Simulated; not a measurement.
Values are calculated unless marked as measured or tabulated.
Mc, configuration [Rn] 5f14 6d10 7s2 7p3 (a chosen configuration; the ground configuration is not known). Code: a radial shooting solver on a logarithmic mesh with Libxc functionals. Model: Dirac Kohn-Sham, exchange-only PBE, spin-unpolarised, spherical densities, finite nucleus; open shells are shared between the two j in proportion to 2j + 1; Fermi nuclear charge, rms radius 6.1 fm (estimated from 0.836 A^(1/3) + 0.57 fm).

Normalised radial functions P(r) = r R(r) (large component), r in bohr:

| r | 6d3/2 | 7s1/2 |
|---|---|---|
| 0.0005125 | 0.0000 | 0.0494 |
| 0.0006063 | 0.0000 | 0.0536 |
| 0.0007114 | 0.0001 | 0.0578 |
| 0.0008416 | 0.0001 | 0.0622 |
| 0.0009876 | 0.0001 | 0.0663 |
| 0.001168 | 0.0002 | 0.0706 |
| 0.001371 | 0.0002 | 0.0744 |
| 0.001609 | 0.0003 | 0.0778 |
| 0.001903 | 0.0005 | 0.0807 |
| 0.002233 | 0.0007 | 0.0826 |
| 0.002642 | 0.0009 | 0.0833 |
| 0.0031 | 0.0013 | 0.0824 |
| 0.003668 | 0.0019 | 0.0793 |
| 0.004304 | 0.0027 | 0.0740 |
| 0.005051 | 0.0038 | 0.0657 |
| 0.005975 | 0.0054 | 0.0535 |
| 0.007011 | 0.0077 | 0.0382 |
| 0.008294 | 0.0112 | 0.0182 |
| 0.009733 | 0.0158 | -0.0043 |
| 0.01151 | 0.0226 | -0.0307 |
| 0.01351 | 0.0316 | -0.0570 |
| 0.01586 | 0.0439 | -0.0819 |
| 0.01876 | 0.0611 | -0.1031 |
| 0.02201 | 0.0823 | -0.1144 |
| 0.02604 | 0.1104 | -0.1123 |
| 0.03056 | 0.1422 | -0.0932 |
| 0.03614 | 0.1795 | -0.0534 |
| 0.04242 | 0.2151 | 0.0008 |
| 0.04978 | 0.2450 | 0.0634 |
| 0.05888 | 0.2608 | 0.1235 |
| 0.0691 | 0.2501 | 0.1571 |
| 0.08174 | 0.2008 | 0.1487 |
| 0.09592 | 0.1117 | 0.0900 |
| 0.1135 | -0.0207 | -0.0157 |
| 0.1332 | -0.1637 | -0.1277 |
| 0.1563 | -0.2876 | -0.2050 |
| 0.1848 | -0.3494 | -0.2012 |
| 0.2169 | -0.3043 | -0.0989 |
| 0.2566 | -0.1372 | 0.0786 |
| 0.3011 | 0.1020 | 0.2368 |
| 0.3562 | 0.3536 | 0.2947 |
| 0.418 | 0.4965 | 0.1955 |
| 0.4906 | 0.4714 | -0.0274 |
| 0.5803 | 0.2485 | -0.2855 |
| 0.681 | -0.0957 | -0.4268 |
| 0.8056 | -0.4882 | -0.3774 |
| 0.9453 | -0.7889 | -0.1450 |
| 1.118 | -0.9571 | 0.2069 |
| 1.312 | -0.9634 | 0.5306 |
| 1.54 | -0.8509 | 0.7511 |
| 1.822 | -0.6624 | 0.8284 |
| 2.138 | -0.4697 | 0.7681 |
| 2.529 | -0.2938 | 0.6148 |
| 2.968 | -0.1690 | 0.4393 |
| 3.511 | -0.0839 | 0.2714 |
| 4.12 | -0.0379 | 0.1509 |
| 4.835 | -0.0148 | 0.0732 |
| 5.719 | -0.0047 | 0.0291 |
| 6.711 | -0.0013 | 0.0101 |
| 7.939 | -0.0003 | 0.0027 |
| 9.316 | 0.0000 | 0.0006 |
| 11.02 | 0.0000 | 0.0001 |
| 12.93 | 0.0000 | 0.0000 |

6d3/2: eigenvalue -23.253 eV, 3 radial nodes at r = 0.111, 0.282, 0.654 bohr, <r> = 1.42 bohr, 90 % of the charge inside 2.10 bohr. 7s1/2: eigenvalue -17.212 eV, 6 radial nodes at r = 0.00946, 0.0423, 0.111, 0.239, 0.482, 1.02 bohr, <r> = 2.07 bohr, 90 % of the charge inside 3.00 bohr.

The calculation behind this took 0.22 s of wall time on one thread (processor not recorded).
